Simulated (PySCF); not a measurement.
# Steps of a relaxation of Ac(HCOO)3

Ac(HCOO)3 (singlet). PySCF 2.14.0, RKS PBE, Ac Stuttgart RSC 1997 with ECP60, O def2-SVP, C def2-SVP, H def2-SVP; non-relativistic Hamiltonian with scalar-relativistic core potentials where named; density fitting; no spin-orbit coupling. Origin of the start: displaced along the imaginary mode. Columns: position (Å) and force (eV/Å). Energies are counted from the last step; some of the 10 steps are shown. Forces carry noise of the integration grid, about 0.01 to 0.03 eV/Å.

Run from Python with OMP_NUM_THREADS=4. Where DIIS fails, smearing, a level shift and second-order steps follow.
It took 2.4 min on 4 threads of Arm Neoverse V1, with other jobs on the host, from the converged density of the start.

```xyz
13
step 0  E = 0.136 eV
Ac    0.0000    0.0000    0.0000     0.00    0.00    0.00
O     2.2855   -0.2500    1.1186     0.41    0.35   -1.49
O     2.2855    0.2500   -1.1186     0.41   -0.35    1.49
C     2.8984    0.0000    0.0000    -0.86    0.00    0.00
H     4.0197    0.0000    0.0000    -0.06    0.00    0.00
O    -0.9262    2.1043    1.1186    -0.52    0.19   -1.47
O    -1.3593    1.8543   -1.1186     0.11    0.54    1.47
C    -1.4492    2.5101    0.0000     0.43   -0.75    0.00
H    -2.0098    3.4811    0.0000     0.03   -0.05    0.00
O    -1.3593   -1.8543    1.1186     0.11   -0.54   -1.47
O    -0.9262   -2.1043   -1.1186    -0.52   -0.19    1.47
C    -1.4492   -2.5101    0.0000     0.43    0.75    0.00
H    -2.0098   -3.4811    0.0000     0.03    0.05    0.00
```

```xyz
13
step 3  E = 0.006 eV
Ac    0.0000    0.0000    0.0000     0.00    0.00    0.00
O     2.2864   -0.2320    1.0943     0.00    0.02   -0.03
O     2.2864    0.2320   -1.0943     0.00   -0.02    0.03
C     2.8998    0.0000    0.0000    -0.02    0.00    0.00
H     4.0212    0.0000    0.0000     0.00    0.00    0.00
O    -0.9423    2.0961    1.0943    -0.03   -0.01   -0.01
O    -1.3441    1.8641   -1.0943     0.03    0.01    0.01
C    -1.4499    2.5113    0.0000     0.01   -0.02    0.00
H    -2.0106    3.4824    0.0000     0.00    0.00    0.00
O    -1.3441   -1.8641    1.0943     0.03   -0.01   -0.01
O    -0.9423   -2.0961   -1.0943    -0.03    0.01    0.01
C    -1.4499   -2.5113    0.0000     0.01    0.02    0.00
H    -2.0106   -3.4824    0.0000     0.00    0.00    0.00
```

```xyz
13
step 6  E = 0.001 eV
Ac    0.0000    0.0000    0.0000     0.00    0.00    0.00
O     2.2805   -0.1557    1.1074     0.03   -0.01   -0.01
O     2.2805    0.1557   -1.1074     0.03    0.01    0.01
C     2.8941    0.0000    0.0000    -0.01    0.00    0.00
H     4.0153    0.0000    0.0000     0.00    0.00    0.00
O    -1.0054    2.0528    1.1074    -0.03    0.03    0.01
O    -1.2751    1.8971   -1.1074    -0.01    0.02    0.01
C    -1.4470    2.5064    0.0000     0.00   -0.01    0.00
H    -2.0077    3.4774    0.0000     0.00    0.00    0.00
O    -1.2751   -1.8971    1.1074    -0.01   -0.02   -0.01
O    -1.0054   -2.0528   -1.1074    -0.03   -0.03   -0.01
C    -1.4470   -2.5064    0.0000     0.00    0.01    0.00
H    -2.0077   -3.4774    0.0000     0.00    0.00    0.00
```

Problem. Where does the relaxation end?

Solution. It converges at step 9 in D3:
```xyz
13
step 9  E = 0
Ac    0.0000    0.0000    0.0000
O     2.2854   -0.1481    1.1084
O     2.2854    0.1481   -1.1084
C     2.8984    0.0000    0.0000
H     4.0197    0.0000    0.0000
O    -1.0144    2.0532    1.1084
O    -1.2709    1.9051   -1.1084
C    -1.4492    2.5101    0.0000
H    -2.0099    3.4812    0.0000
O    -1.2709   -1.9051    1.1084
O    -1.0144   -2.0532   -1.1084
C    -1.4492   -2.5101    0.0000
H    -2.0099   -3.4812    0.0000
```

Problem. How did the contacts change?

Solution. 
```tsv
contact	start (Å)	end (Å)
Ac1–O2 (HCOO)	2.557	2.544
Ac1–O7 (HCOO)	2.557	2.544
Ac1–O11 (HCOO)	2.557	2.544
Ac1–O10 (HCOO)	2.557	2.544
```
